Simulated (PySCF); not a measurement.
## How methods differ on the ionisation energy of Sg²⁺

Sg²⁺ [Rn] 5f14 6d3 7s1 [6d3/2^3 7s1/2^1, M_J = 1] → Sg³⁺ [Rn] 5f14 6d3 [6d3/2^3, M_J = 3/2], as a difference of total energies. Computed with PySCF 2.14 in dyall-v2z (26s23p16d12f, 259 functions), with the two-component X2C-1e Hamiltonian. Correlated levels: [Xe] 4f14 5d10 5f14 frozen; the 234 highest virtual spinors dropped. "Screened" scales the spin-orbit matrix elements by Boettger's factors to mimic the two-electron term; Breit and QED terms are absent.

```tsv
method	ionisation energy (eV)
GHF (spin-free)	25.118
GMP2 (spin-free)	25.912
GHF (screened spin-orbit)	24.497
GMP2 (screened spin-orbit)	25.154
```

**Question.** How much does correlation contribute at GMP2 (screened spin-orbit)?

**Answer.** 25.154 − (24.497) = 0.657 eV, measured against GHF (screened spin-orbit).

The spin-free rows relax to the high-spin LS determinant and lack the spin-orbit shift.

The labels give the starting determinants; with spin-orbit coupling the two ends relaxed to ⟨J²⟩ = 4.73, ⟨L²⟩ = 12.31, ⟨S²⟩ = 6.45 and ⟨J²⟩ = 3.77, ⟨L²⟩ = 9.46, ⟨S²⟩ = 3.16.

The determinant of Sg²⁺ mixes levels of different J (the jj label is only the starting occupation), so the difference between spin-free and spin-orbit rows is not the physical spin-orbit shift.

For comparison: 25.8 ± 0.5 eV (semi-empirical (NIST evaluation); NIST Atomic Spectra Database, ionization energies).
